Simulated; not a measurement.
## Energy profile

The step: CH₅BFNO ([CH3][O][B]([NH2])[F]) → BNHF ([NH][B][F]) + CH₄O ([CH3][OH]) (still joined by a long B–O bond); bonds formed: O2–H5; bonds broken: N4–H5; bonds weakened to dative contacts: B1–O2 (atoms numbered as in the saddle structure below).

```tsv
atom	x (Å)	y (Å)	z (Å)
B1	-0.9501	0.5941	-0.3351
O2	-0.2475	-0.6230	0.3029
C3	1.0098	-0.4336	0.9565
N4	-0.9017	0.2330	-1.6225
H5	-0.2242	-0.8308	-0.7741
F6	-1.3285	1.5391	0.5157
H7	1.4014	-1.4101	1.2365
H8	0.8384	0.1656	1.8496
H9	1.7096	0.0789	0.2918
H10	-1.3071	0.6866	-2.4214
```

Electronic energies by CCSD(T) at an estimated basis limit (MP2 extrapolated from triple and quadruple zeta, plus CCSD(T) − MP2 in triple zeta), on PBE0-D4/def2-TZVP structures; CH$_{5}$BFNO, closed shell; no counterpoise correction. Basis: def2-TZVPP and def2-QZVPP; cores frozen in the correlated methods. Extrapolation: Hartree–Fock as exp(−7.88 √X), correlation as X^−2.97.

Q: Give the profile in kcal/mol, counted from the start structure. (Judge from chemistry; the value comes from the calculation.)

A: The calculation gives:
| point | kcal/mol |
| --- | --- |
| start structure | 0.00 |
| saddle | 68.70 |
| end structure | 64.41 |
| separated: BNHF (linked as [NH][B][F]; B1, N4, F6, H10; singlet) + CH$_{4}$O (linked as [CH3][OH]; O2, C3, H5, H7, H8, H9; singlet) | 75.77 |

T1 diagnostic: at most 0.014.

For scale, one of the runs: CCSD(T)/def2-TZVPP, 225 basis functions, launched by `dft run in.yaml --threads 4 --pin off --events-out ev --progress --plain --max-ram 9574MiB`. Time: 90 s of wall clock on 4 CPU threads of an Arm Neoverse V1; the host was shared. Peak host memory: 4 GiB.
